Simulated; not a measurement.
Results of a calculation; reference values are marked as such.
Ce3+, configuration [Kr] 4d10 4f1 5s1 5p6 5f1 (not the ground configuration).

Level of theory: Dirac Kohn-Sham, PBE, spin-unpolarised, spherical densities, point nucleus; open shells fill j = l - 1/2 first (a radial shooting solver on a logarithmic mesh with Libxc functionals).

Energy parts (eV):
| part | energy |
|---|---|
| total | -241141.49 |
| kinetic | 258732.61 |
| electron-nucleus | -585661.86 |
| Hartree | 91475.27 |
| exchange-correlation | -5687.51 |

Orbitals (lengths in bohr, moments of r in powers of bohr; <r^-3> diverges for s and p1/2; r(max) is where P^2 peaks; r(90%) holds 90 % of the orbital's charge):
orbital  occ.  eigenvalue (eV)      <r^4>  r(90%)  <r^-3>   r(max)
1s1/2       2        -40268.89  1.775e-06  0.0443       -  0.01574
2s1/2       2        -6472.214  0.0002922   0.163       -  0.08921
2p1/2       2        -6112.215  0.0001839   0.145       -  0.06798
2p3/2       4        -5665.594  0.0002292   0.153    7087  0.07324
3s1/2       2        -1418.926    0.01191   0.409       -   0.2548
3p1/2       2        -1266.562    0.01109   0.403       -   0.2416
3p3/2       4        -1178.778    0.01310   0.420    1430   0.2529
3d3/2       4        -912.5679    0.01003   0.393   234.5   0.2033
3d5/2       6        -893.7165    0.01057   0.399   213.3   0.2066
4s1/2       2        -312.5894     0.3049   0.915       -   0.5934
4p1/2       2        -255.9903     0.3573   0.954       -   0.6027
4p3/2       4        -237.1261     0.4196   0.993   308.5   0.6270
4d3/2       4        -144.1957     0.6429    1.11   42.05   0.6477
4d5/2       6        -140.8832     0.6765    1.12   37.89   0.6557
4f5/2       1         -36.6138      3.799    1.70   4.644   0.6999
4f7/2       0         -36.2539      3.915    1.71   4.529   0.7043
5s1/2       1         -70.3413      8.588    2.11       -    1.358
5p1/2       2         -54.1714      12.94    2.34       -    1.472
5p3/2       4         -51.0801      15.12    2.43   50.55    1.531
5d3/2       0         -28.5047      45.96    3.22   4.842    1.899
5d5/2       0         -28.1265      48.08    3.26   4.372    1.921
5f5/2       1         -11.6994      639.8    6.27  0.3017    3.843
5f7/2       0         -11.6762      646.3    6.29  0.2983    3.858
6s1/2       0         -23.6266      196.3    4.61       -    3.054
6p1/2       0         -19.2169      326.2    5.23       -    3.475
6p3/2       0         -18.5873      367.5    5.39   10.38    3.605
6f5/2       0          -6.7186       6605    11.1  0.1603    8.014
6f7/2       0          -6.7061       6655    11.1  0.1583    8.030

The highest occupied level is 5f5/2 at -11.699 eV. The configuration is held as typed, so some empty levels lie below it. The density falls to 0.001 e/bohr^3 at r = 4.52 bohr. Summed over all electrons, <r^2> = 55.06 bohr^2, which gives a Langevin (diamagnetic) susceptibility term of -43.6 x 10^-6 cm^3/mol.

Run time: the run behind this needed 0.26 s of wall time on one thread (processor not recorded).
